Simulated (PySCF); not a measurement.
Isomers of C10H15N, from PBE0-D3(BJ)/def2-SVP geometry optimisation, gas phase (PySCF 2.14.0). One conformer each, no zero-point energy, no frequencies.

Question: Which isomer lies lowest at this level?
A. `Cc1cccc(C)c1N(C)C`: A = 1476, B = 1096, C = 711.4 MHz, dipole 0.89 D
B. `CN(C)C1=CC=CC12CCC2`: A = 1528, B = 1128, C = 740.0 MHz, dipole 1.98 D
C. `[CH3:1][CH2:2][CH:3]([CH2:4][CH3:5])[c:6]1[cH:7][cH:8][n:9][cH:10][cH:11]1` with C1–C2–C3–C4 175°, C2–C3–C4–C5 -175°, C2–C3–C6–C7 116° (4-(3-pentyl)pyridine): A = 1437, B = 854.1, C = 677.0 MHz, dipole 2.68 D
D. `[CH3:1][CH2:2][N:3]([CH3:4])[c:5]1[cH:6][cH:7][c:8]([CH3:9])[cH:10][cH:11]1` with C1–C2–N3–C4 88°, C2–N3–C5–C6 -3°: A = 2452, B = 636.2, C = 531.6 MHz, dipole 1.76 D

Answer: C. That is 4-(3-pentyl)pyridine (`C(c1ccncc1)(CC)CC`), 3.9 kcal/mol below the next.

```csv
SMILES,mapped SMILES,E (Eh),relative (kcal/mol),relative (kJ/mol),dipole (D)
CCC(CC)c1ccncc1,[CH3:1][CH2:2][CH:3]([CH2:4][CH3:5])[c:6]1[cH:7][cH:8][n:9][cH:10][cH:11]1,-444.02772,0.0,0.0,2.68
CCN(C)c1ccc(C)cc1,[CH3:1][CH2:2][N:3]([CH3:4])[c:5]1[cH:6][cH:7][c:8]([CH3:9])[cH:10][cH:11]1,-444.02156,3.9,16.2,1.76
Cc1cccc(C)c1N(C)C,[CH3:1][c:2]1[cH:3][cH:4][cH:5][c:6]([CH3:7])[c:8]1[N:9]([CH3:10])[CH3:11],-444.01423,8.5,35.4,0.89
CN(C)C1=CC=CC12CCC2,[CH3:1][N:2]([CH3:3])[C:4]1=[CH:5][CH:6]=[CH:7][C:8]12[CH2:9][CH2:10][CH2:11]2,-443.95140,47.9,200.4,1.98
```

As drawn, the lowest has an aromatic ring, which the highest lacks; the highest has a four-membered ring, a C=C bond outside aromatic rings and a quaternary carbon, which the lowest lacks.

Time and hardware: 4 timed runs behind this (PBE0-D3(BJ)/def2-SVP geometry optimisation; inputs of 26 atoms) took 2.5 to 6.4 min of wall time each, on 1 to 2 threads of various AMD EPYC and Intel Xeon processors. The hosts were shared with other jobs, which can slow a run.
